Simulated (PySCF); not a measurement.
Compound: C4H6O4.
SMILES with atom numbers: `[CH3:1][O:2][C@H:3]1[CH2:4][O:5][C:6](=[O:7])[O:8]1` (hydrogens: H9, H10, H11 on C1; H12 on C3; H13, H14 on C4)

Geometry (GFN2-xTB, Å), atoms numbered from 1 in this order:
```xyz
14
C4H6O4 angstrom
C      2.169   -0.315   -0.129
O      1.012    0.454   -0.418
C     -0.055    0.212    0.423
C     -1.223    1.137    0.027
O     -2.195    0.258   -0.492
C     -1.799   -1.017   -0.366
O     -2.424   -1.959   -0.713
O     -0.594   -1.085    0.242
H      1.962   -1.382   -0.230
H      2.916   -0.009   -0.857
H      2.525   -0.105    0.885
H      0.246    0.295    1.481
H     -0.900    1.831   -0.752
H     -1.641    1.683    0.876
```

Structure optimised with GFN2-xTB, isolated species.

Take the most abundant isotopes and a rigid rotor. The values belong to one conformer with, in the numbering `[CH3:1][O:2][C@H:3]1[CH2:4][O:5][C:6](=[O:7])[O:8]1`, C1–O2–C3–C4 178°.

Give the principal moments of inertia and the rotational constants in MHz.

Ia = 115.55, Ib = 319.13, Ic = 399.43 u·Å²; 505379 MHz·u·Å²/I gives A = 4374, B = 1584, C = 1265 MHz.

Classify the top.

An asymmetric top. Ray's parameter κ = (2B − A − C)/(A − C) = -0.795; −1 is the prolate and +1 the oblate limit.

Is it planar, by Δ = Ic − Ia − Ib?

Not planar: Δ = Ic − Ia − Ib = -35.25 u·Å². For a rigid frame Δ = −2 Σ m c², so Σ m c² = 17.62 u·Å² lies off the ab plane: 5.37 from hydrogen and 12.25 from heavier atoms. The atom farthest from that plane is 1.52 Å away.

Give the other two planar moments, Paa and Pbb, and the rms extents of the mass along the axes.

Paa = Σ m a² = (Ib + Ic − Ia)/2 = 301.51 and Pbb = Σ m b² = (Ia + Ic − Ib)/2 = 97.92 u·Å². With the mass M = 118.03 u, the rms extents √(P/M) along a, b and c are 1.60, 0.91, 0.39 Å.

List the rotational levels J(Ka,Kc) to J = 2 (cm⁻¹).

Above 0(0,0):
J = 1: 1(0,1) 0.0950, 1(1,1) 0.1881, 1(1,0) 0.1987
J = 2: 2(0,2) 0.2842, 2(1,2) 0.3675, 2(1,1) 0.3994, 2(2,1) 0.6786, 2(2,0) 0.6795
The levels of one J sum to (2J + 1)J(J + 1)(A + B + C)/3.

Estimate the classical rotational partition function at 100 K, 200 K and 500 K.

Point group C1, symmetry number σ = 1; q = (√π/σ)·√((kT/h)³/(ABC)), k/h = 20836.6 MHz/K: 56900 at 100 K, 161000 at 200 K, 637000 at 500 K.

Not checked by GFN2-xTB frequencies. No vibrational averaging or centrifugal distortion is included, and the geometry carries the error of its method.

These are computed values.

The B3LYP/pcJ-1 indirect spin-spin coupling run behind this (14 atoms in its input) needed 52 s (wall time) on one thread (processor not recorded).
